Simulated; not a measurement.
The numbers below are computed, except where a source is named.
Kinetic energies: the exact non-interacting value of the Kohn-Sham orbitals and orbital-free approximations, in hartree. Species: La3+ [Xe]; He+ 1s1; Tb36+ [Ar] 3d10 4s1; Al3+ [Ne]. Level of theory: non-relativistic Kohn-Sham, exchange-only LDA, spin-polarised, spherical densities, point nucleus (a radial shooting solver on a logarithmic mesh with Libxc functionals). Every spin shell is full or empty, so the densities are truly spherical. Functionals are evaluated on that one density, not self-consistently.

| functional | La3+ | He+ | Tb36+ | Al3+ |
|---|---|---|---|---|
| exact | 8210.87 | 1.91259 | 10461.6 | 238.495 |
| Thomas-Fermi | 7788.8 | 1.7473 | 9932.2 | 220.11 |
| von Weizsacker | 3268.4 | 1.9126 | 4321.3 | 155.48 |
| TF + vW/9 | 8152.0 | 1.9598 | 10412 | 237.38 |
| TF + vW/5 | 8442.5 | 2.1298 | 10797 | 251.20 |
| LC94 | 8212.5 | 1.9507 | 10488 | 238.87 |
| APBEK | 8216.2 | 1.9479 | 10492 | 239.16 |
| revAPBEK | 8229.8 | 1.9650 | 10511 | 240.14 |
| Perdew 92 | 8152.7 | 1.9602 | 10413 | 237.42 |
| Thakkar | 8156.4 | 1.9547 | 10418 | 238.54 |
| Pearson | 8134.8 | 1.8634 | 10380 | 234.15 |
| LKT | 9704.7 | 3.1020 | 12491 | 318.64 |
| PG1 | 9380.9 | 2.9610 | 12068 | 304.05 |
| DePristo-Kress | 8197.8 | 1.9618 | 10470 | 238.72 |

Time and hardware: 4 timed runs behind this took 0.05 to 0.22 s of wall time each, on one thread (processor not recorded).
